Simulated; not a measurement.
Isolated molecules relaxed with PBE0-D4/def2-TZVP; ΔE leaves out vibrations. CCSD(T)/CBS adds triple-zeta CCSD(T) − MP2 to the extrapolated MP2 energy (def2 sets, frozen cores). This one scheme is used for every species. For Se outer-core shells are correlated without core-valence functions, which leaves a few kJ/mol of doubt a bond. Scalar relativity is left out up to krypton. Each species was taken in one conformer, which may not be the lowest.

`CN(C)N[Si](C)(C)C` + `Cl[Si](Cl)(Cl)[SeH]` → `C[Si](C)(C)[Se][Si](Cl)(Cl)Cl` + `CN(C)N`  (ligand exchange at the Si–N bond)

`CN(C)N[Si](C)(C)C`:

Z-matrix (Å, degrees):
```
C
N 1 1.445
H 1 1.092 2 109.9
H 1 1.106 2 112.1 3 120.3
H 1 1.090 2 109.5 3 -119.4
N 2 1.400 1 111.6 3 177.3
C 2 1.445 1 112.0 3 -57.6
Si 6 1.729 2 118.4 1 -107.7
H 6 1.016 2 114.8 1 54.7
H 7 1.093 2 109.7 1 58.3
H 7 1.105 2 112.2 1 -62.1
H 7 1.090 2 109.2 1 177.7
C 8 1.869 6 109.1 2 -62.5
C 8 1.871 6 105.5 2 177.7
C 8 1.874 6 112.0 2 57.5
H 13 1.094 8 111.5 6 176.3
H 13 1.093 8 110.0 6 56.7
H 13 1.093 8 111.1 6 -62.9
H 14 1.093 8 111.5 6 -61.6
H 14 1.093 8 111.3 6 59.3
H 14 1.093 8 110.5 6 179.0
H 15 1.093 8 111.4 6 62.2
H 15 1.094 8 111.2 6 -177.3
H 15 1.093 8 110.5 6 -58.0
```

`Cl[Si](Cl)(Cl)[SeH]`:

Z-matrix (Å, degrees):
```
Si
Cl 1 2.031
Cl 1 2.034 2 109.4
Cl 1 2.034 2 109.4 3 117.1
Se 1 2.249 2 106.1 3 -121.5
H 5 1.471 1 91.5 2 -179.7
```

`C[Si](C)(C)[Se][Si](Cl)(Cl)Cl`:

```xyz
18

C     0.807   -1.856   -0.012
Si   -0.299   -0.416    0.405
C    -1.386   -0.809    1.871
C    -1.315    0.123   -1.062
Se    1.014    1.327    1.222
Si    1.695    2.277   -0.673
Cl    3.228    3.537   -0.217
Cl    2.366    0.940   -2.068
Cl    0.244    3.383   -1.590
H     0.201   -2.711   -0.329
H     1.495   -1.606   -0.821
H     1.396   -2.157    0.857
H    -2.023   -1.668    1.640
H    -2.030    0.036    2.123
H    -0.790   -1.060    2.752
H    -2.002   -0.687   -1.328
H    -1.906    1.012   -0.835
H    -0.696    0.336   -1.935
```

`CN(C)N`:

```xyz
12

C    -1.026   -0.731    0.536
N    -0.080    0.347    0.376
C     1.236   -0.137    0.032
N    -0.585    1.264   -0.571
H    -0.683   -1.401    1.327
H    -1.152   -1.326   -0.387
H    -1.995   -0.317    0.813
H     1.249   -0.666   -0.940
H     1.935    0.701   -0.025
H     1.593   -0.826    0.800
H    -0.110    2.148   -0.439
H    -0.383    0.945   -1.522
```

```
                        species  HF/def2-QZVPP energy (Eh)
            `CN(C)N[Si](C)(C)C`                 -596.65762
          `Cl[Si](Cl)(Cl)[SeH]`                -4068.19383
`C[Si](C)(C)[Se][Si](Cl)(Cl)Cl`                -4475.53241
                       `CN(C)N`                 -189.32458
```

(1) Work out ΔE.

Largest T1 diagnostic among the species: 0.010.

Answers

(1) ΔE = (-4475.53241) + (-189.32458) − (-596.65762) − (-4068.19383) = -0.00554 Eh = -14.5 kJ/mol. CCSD(T)/CBS gives -34.4 kJ/mol.

The D4 term adds −10.7 kJ/mol with B3LYP and −5.9 kJ/mol with PBE0; it sums over pairs of atoms, weighted by their polarisabilities, and B3LYP, whose exchange is more repulsive, gets the larger term. In def2-TZVPP, CCSD(T) changes the Hartree–Fock value by −13.3 kJ/mol (the triples alone add −3.6 kJ/mol) and MP2 changes it by −21.3 kJ/mol.

B3LYP here is the variant with VWN-RPA as its local correlation; programs differ in this.

Wall times of runs on species here (6 to 24 atoms): PBE0-D4/def2-TZVPP single point (4 runs), 2.7 to 16 s each on 2 to 4 threads, plus one NVIDIA H100 GPU for 2 of the runs; MP2/def2-QZVPP single point (3 runs), 15 to 27 s each on 4 threads, plus one NVIDIA H100 GPU for 2 of the runs; PBE0-D4/def2-TZVP relaxation (4 runs), 18 to 42 s each on 2 to 4 threads, plus one NVIDIA H100 GPU for 3 of the runs; CCSD(T)/def2-QZVPP single point, 47 s on one NVIDIA H100 GPU, with 2 threads; CCSD(T)/def2-TZVPP single point (4 runs), 9 to 83 s each on 2 to 4 threads, plus one NVIDIA H100 GPU for 3 of the runs; PBE0-D4/def2-TZVP vibrational analysis, 1.8 min on 4 threads. They ran on AMD EPYC 7R13 or Intel Xeon at 2.8 GHz (where recorded). Some hosts and some GPUs were shared with other jobs. The program was a development build.
